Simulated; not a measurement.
## Relative stability

The two ends of one reaction step of CH$_{5}$AlCl$_{2}$O, closed shell (PBE0-D4/def2-TZVP).

A:

Al1  (-1.321, 0.380, 0.106)
C2  (1.500, -0.017, -0.176)
Cl3  (-1.795, 0.451, -1.927)
Cl4  (-0.960, 2.147, 1.139)
H5  (0.885, -0.594, 0.523)
O6  (-1.570, -1.029, 0.994)
H7  (0.917, 0.489, -0.953)
H8  (2.063, 0.728, 0.381)
H9  (2.167, -0.716, -0.679)
H10  (-1.886, -1.837, 0.593)
(Å)

B:

| atom | x (Å) | y (Å) | z (Å) |
| --- | --- | --- | --- |
| Al1 | -0.5423 | 0.5769 | -0.1258 |
| C2 | 1.3635 | 0.3516 | -0.4241 |
| Cl3 | -1.8998 | 0.0463 | -1.6943 |
| Cl4 | -1.1993 | 2.1869 | 1.0753 |
| H5 | -0.2896 | -1.6135 | 1.1765 |
| O6 | -1.0101 | -1.0088 | 0.9666 |
| H7 | 1.7492 | 1.1744 | -1.0332 |
| H8 | 1.9310 | 0.3643 | 0.5120 |
| H9 | 1.5986 | -0.5749 | -0.9569 |
| H10 | -1.7013 | -1.5029 | 0.5039 |

Computed with an electronic-structure code (basis: def2-TZVPP); correlated methods freeze the cores. B3LYP uses VWN-RPA correlation.

**Question.** Which structure is lower at CCSD(T), and by how much? (To be estimated.)

**Answer.** By the calculation: A, by 43.0 kJ/mol (electronic energy, against the other). By their contacts, A is a complex of AlHCl₂O ([OH][Al]([Cl])[Cl]) + CH₄ and B is CH₅AlCl₂O ([CH3][Al]([OH2])([Cl])[Cl]).

All methods give the same order:

| method | E(B) − E(A) (kJ/mol) |
| --- | --- |
| SPW92 | 27.9 |
| PBE-D4 | 40.6 |
| BLYP-D4 | 52.0 |
| r2SCAN-D4 | 43.1 |
| B97M-V | 45.0 |
| PBE0-D4 | 36.3 |
| B3LYP-D4 | 47.5 |
| r2SCAN0-D4 | 39.1 |
| BHLYP-D4 | 44.0 |
| CAM-B3LYP-D4 | 44.2 |
| wB97X-V | 40.8 |
| wB97M-V | 39.8 |
| B2PLYP | 47.4 |
| PBE-QIDH | 37.2 |
| RPA on PBE | 45.4 |
| HF | 48.2 |
| MP2 | 44.4 |
| CCSD | 43.3 |
| CCSD(T) | 43.0 |

The T1 diagnostic stays at or below 0.010.

Labels in which every atom is bracketed show which atoms are joined, not bond orders.

For scale, one of the runs: CCSD(T)/def2-TZVPP, 258 basis functions, launched by `dft run in.yaml --threads 8 --pin off --events-out ev --progress --plain --max-ram 19148MiB`. Time: 100 s of wall clock on 8 CPU threads of an Intel Xeon; the host was shared. Peak host memory: 5.6 GiB.
